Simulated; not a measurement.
The structure below was handed to an optimiser as a first guess. [SeH3]+, start shape: pyramidal, angles summing to 284°.

```xyz
4

Se     0.0000     0.0000     0.5942
H      1.2679     0.0000    -0.1981
H     -0.6339     1.0980    -0.1981
H     -0.6339    -1.0980    -0.1981
```
Charge +1, spin multiplicity 1.

**Question.** Where does a relaxation with frozen-core CCSD(T)/def2-TZVP, restricted as run take it?

**Answer.** After 4 energy evaluations the energy has fallen by 1.44 kJ/mol and the intended bonds are there, in a shape that is pyramidal, angles summing to 279°. The end point (C3v): minimum.

Final distances Se1–H2 1.478 Å, Se1–H3 1.478 Å, Se1–H4 1.478 Å; angles at Se1 93, 93, 93°.

Bonds are judged by distance (1.2 times the sum of covalent radii, 1.32 for bridging hydrogen, 1.5 where pieces are held stiffly; atoms across a flat four-ring of two O, N, S or halogen bridges, and doubly bridged s-block atoms, are not joined).
